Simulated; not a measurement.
One change: `CSC(C)(C)C` becomes `CC(C)(C)[O][Ge][Cl]`.

PBE0-D4/def2-TZVP geometries, multiplicity 1. Each molecule was computed in one conformer, which needn't be the lowest.

Scalar relativity is left out up to krypton.

| property | `CSC(C)(C)C` |
| --- | --- |
| HOMO energy (ωB97M-V/def2-TZVPP) / eV | -8.43 |
| LUMO energy (B3LYP/def2-TZVPP) / eV | 0.72 |
| size of the dipole moment (ωB97M-V/def2-TZVPP) / D | 1.51 |
| HOMO–LUMO gap (PBE0/def2-TZVPP) / eV | 7.22 |
| HOMO–LUMO gap (ωB97M-V/def2-TZVPP) / eV | 10.92 |
| HOMO energy (PBE0/def2-TZVPP) / eV | -6.19 |

(1) Give the same properties after the change, and the shifts. (An estimate is asked.)

Results:

(1) The calculation gave: 
```csv
property,`CC(C)(C)[O][Ge][Cl]`,shift
HOMO energy (ωB97M-V/def2-TZVPP) / eV,-9.88,-1.45
LUMO energy (B3LYP/def2-TZVPP) / eV,-2.35,-3.07
size of the dipole moment (ωB97M-V/def2-TZVPP) / D,1.65,0.14
HOMO–LUMO gap (PBE0/def2-TZVPP) / eV,5.60,-1.62
HOMO–LUMO gap (ωB97M-V/def2-TZVPP) / eV,9.68,-1.24
HOMO energy (PBE0/def2-TZVPP) / eV,-7.74,-1.55
```

With PBE0 the HOMO falls by 1.55 eV and the LUMO falls by 3.17 eV, so the gap narrows by about 1.62 eV. PBE moves the HOMO by -1.61 eV and ωB97M-V by -1.45 eV. Dipoles are sizes alone; their direction can turn.

B3LYP here is the variant with VWN-RPA as its local correlation; programs differ in this.

Positive LUMOs are unbound, so they and the gaps depend on the basis.

Wall-clock times of runs on species here (16 to 18 atoms): PBE0-D4/def2-TZVPP single point (2 runs), 3.5 to 6.5 s each on one NVIDIA H100 GPU, with 2 to 4 threads; PBE0-D4/def2-TZVP vibrational analysis, 2.3 min on one NVIDIA H100 GPU, with 4 threads. The processor was AMD EPYC 7R13. The hosts and some GPUs were shared, so the times are rough. The program was a development build.
